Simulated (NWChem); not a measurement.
|  | SMILES | formula | geometry optimised at |
|---|---|---|---|
| A | [OH2]->[AgH] | AgH3O | PBE-D3(BJ)/def2-SVP |
| B | [NH]=[Cr](=[O])([SH])[SH] | CrNH3S2O | B3LYP/6-31G* (spherical d) |
| C | C[Te]N | CH5NTe | PBE0/def2-SVP |
| D | N[SiH](F)F | SiNH3F2 | PBE0/def2-SVP |

Q: Rank by dipole moment, lowest first, as NWChem gives it at B3LYP/def2-SVP; def2 core potentials past Kr. Flexible species stand in one conformer each, which need not be the lowest.

A: B (1.38 D), C (2.00 D), D (2.80 D), A (5.88 D)
